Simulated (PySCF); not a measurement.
**Excitation energy of Rn⁺ by level of theory**

Rn⁺ [Xe] 4f14 5d10 6s2 6p5 (2P) → Rn⁺ [Xe] 4f14 5d10 6s1 6p5 7s1 (4P), as a difference of total energies. Calculation: PySCF 2.14, in aug-cc-pVQZ-PP with one added diffuse shell each of s, p, d, f, g type with ECP60MDF (8s8p6d4f3g, 117 functions); scalar relativity through the core potential. Correlated levels: valence: 5s2 5p6 5d10 frozen. The calculations carry no spin-orbit coupling.

```csv
method,excitation energy (eV)
UHF,26.302
LDA,25.704
PBE,25.387
PBE0,25.870
r2SCAN,25.906
wB97X-V,26.369
M06,25.718
MP2 (valence),26.052
```

**Question.** Estimate what revPBE gives.

**Answer.** 25.352 eV, closest to PBE among the rows shown.

**Question.** Estimate what SCS-MP2 (valence) gives.

**Answer.** 26.149 eV, closest to MP2 (valence) among the rows shown.

The upper state lies above the first ionisation limit, where it may autoionise and the basis confines it. A Rydberg-like electron needs more diffuse functions than a valence basis has.

The promoted electron is Rydberg-like, and one or two diffuse shells describe it only roughly, which tends to raise the upper state.
